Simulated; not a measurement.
Starting geometry of a relaxation: Ga2(mu-H)2H4 (digallane, with two bridging and four terminal H), bond Ga2-H8 stretched by 1.4 A.

```xyz
8

Ga     1.4041    -0.0305     0.1534
Ga    -1.2384     0.0357     0.1616
H      0.0666     1.2628     0.1690
H      2.1611     0.0082     1.5060
H      2.1060     0.0023    -1.2290
H      0.0832    -1.2530     0.1769
H     -1.9864     0.0081     1.5189
H     -2.5965    -0.0337    -2.4566
```
Charge 0, spin multiplicity 1.

Task: Does this structure survive relaxation with PBE0/def2-TZVP, restricted, and what comes out?

Result: After 11 energy evaluations the energy has fallen by 328.3 kJ/mol and the molecule returns to the intended doubly bridged structure. The stretched bond Ga2–H8 re-forms (2.95 → 1.55 Å), and the two hydrogen bridges, slightly uneven at the start, become symmetric: Ga1–H3 (1.86 → 1.75 Å), Ga2–H6 (1.85 → 1.75 Å). The end point (D2h): minimum.

Final geometry:
```xyz
8

Ga     1.2937    -0.0002     0.0663
Ga    -1.2938     0.0001    -0.0662
H      0.0004     1.1833    -0.0054
H      1.8763     0.0074     1.5075
H      2.0180    -0.0082    -1.3092
H     -0.0006    -1.1833     0.0077
H     -2.0206     0.0082     1.3080
H     -1.8737    -0.0075    -1.5085
```

Bonds are judged by distance (1.2 times the sum of covalent radii, 1.32 for bridging hydrogen, 1.5 where pieces are held stiffly; atoms across a flat four-ring of two O, N, S or halogen bridges, and doubly bridged s-block atoms, are not joined).
